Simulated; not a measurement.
Task: Coulomb parameter of the 4d shell of the technetium ion Tc3+ in the model configuration [Kr] 4d3 5s1, as a second difference U = [E(n + 0.5) + E(n - 0.5) - 2 E(n)] / (0.5)^2 with all orbitals relaxed. "Bare": the charge of the atom changes with n. "Screened": the 5s shell takes up the change at fixed total charge, which measures U(4d,4d) + U(5s,5s) - 2 U(4d,5s). All-electron calculation, Dirac Kohn-Sham, PBEsol, spin-unpolarised, spherical densities, finite nucleus; open shells are shared between the two j in proportion to 2j + 1; Fermi nuclear charge, rms radius 4.4112 fm. Program: a radial shooting solver on a logarithmic mesh with Libxc functionals. Estimate both.

Result: U(bare) = 13.701 eV, U(screened by 5s) = 1.737 eV.

Cost: 5 timed runs behind this took 0.09 to 0.1 s of wall time each (median 0.1 s), on one thread (processor not recorded).
